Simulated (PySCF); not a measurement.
## Si3GeBH10F

The system: Si3GeBH10F, a small molecule; neutral, singlet. The structure, one conformer, was relaxed in the gas phase by PBE0-D3(BJ)/def2-SVP. No frequency run checks that it is a minimum.

SMILES: F[Si]([SiH3])([GeH3])B[SiH3]

```xyz
16

Si   -0.121   -0.065   -1.208
Si   -2.173    0.750   -0.393
Ge    0.151   -2.320   -0.426
B     1.376    0.954   -0.435
Si    1.471    1.173    1.567
F    -0.203   -0.123   -2.848
H    -3.295   -0.124   -0.851
H    -2.412    2.146   -0.870
H    -2.115    0.744    1.101
H     1.575   -2.837   -0.701
H    -0.857   -3.223   -1.160
H    -0.119   -2.377    1.088
H     2.240    1.460   -1.110
H     0.537    0.278    2.319
H     1.076    2.593    1.856
H     2.857    0.959    2.091
```
(Å; atoms numbered from 1)

Shieldings: GIAO PBE0/pcSseg-1. Shifts are against computed references at the same level: H TMS (σ 31.27 ppm), Si TMS (σ 352.0 ppm). Core levels by delta-SCF with SCAN, pcX-2 on the ionised atom and pcseg-1 elsewhere, spin-free X2C (2p3/2 is the spin-free 2p value less a third of a first-order spin-orbit splitting); from the vacuum level, for chosen atoms.

Problem. Give the NMR and core-level values of the distinct atoms.

Solution. 
| atoms | bonded to | σ (ppm) | δ (ppm) | core level (eV) |
| --- | --- | --- | --- | --- |
| Si1 | 1 B + 1 F + 1 Ge + 1 Si | 305.8 | 46.2 | 2p3/2 106.91 |
| Si2 | 1 Si + 3 H | 461.2 | -109.2 | 2p3/2 106.61 |
| Ge3 | 1 Si + 3 H | 1678.7 | - | - |
| B4 | 2 Si + 1 H | -41.3 | - | - |
| Si5 | 1 B + 3 H | 450.5 | -98.5 | 2p3/2 106.44 |
| F6 | 1 Si | 406.6 | - | 1s 691.57 |
| H7 H8 H9 | 1 Si | 27.47 | 3.80 | - |
| H10 H11 H12 | 1 Ge | 27.52 | 3.75 | - |
| H13 | 1 B | 18.12 | 13.15 | - |
| H14 H15 H16 | 1 Si | 27.53 | 3.74 | - |

Values are those of this one static structure, with the three H of a rotating XH3 group averaged; atoms that internal rotation interchanges would show their mean in an NMR spectrum.

Core levels of B4 are left out, their hole states being strongly spin-contaminated.

Problem. Which of Si1, Si2, Si5 holds its core electrons tightest, and by how much against the loosest?

Solution. Si1 (bonded to 1 B + 1 F + 1 Ge + 1 Si), by 0.47 eV over Si5 (bonded to 1 B + 3 H).

Problem. By CAM-B3LYP/def2-SVPD (TDDFT singlets, Tamm-Dancoff triplets, ionisation by delta-SCF), where does absorption start, and what does vertical ionisation take?

Solution. The lowest singlet lies at 3.44 eV (f 0.007), the strongest of the first 6 at 4.53 eV (f 0.124), the lowest triplet at 2.75 eV; vertical ionisation takes 9.61 eV.

Shieldings and excitations lack spin-orbit coupling, which matters at and next to atoms heavier than Zn.

The 3 runs behind this took 9.6 min in all, one thread each of Arm Neoverse V1 on a shared host, launched as `OMP_NUM_THREADS=1 python cluster_run.py task.json out`.
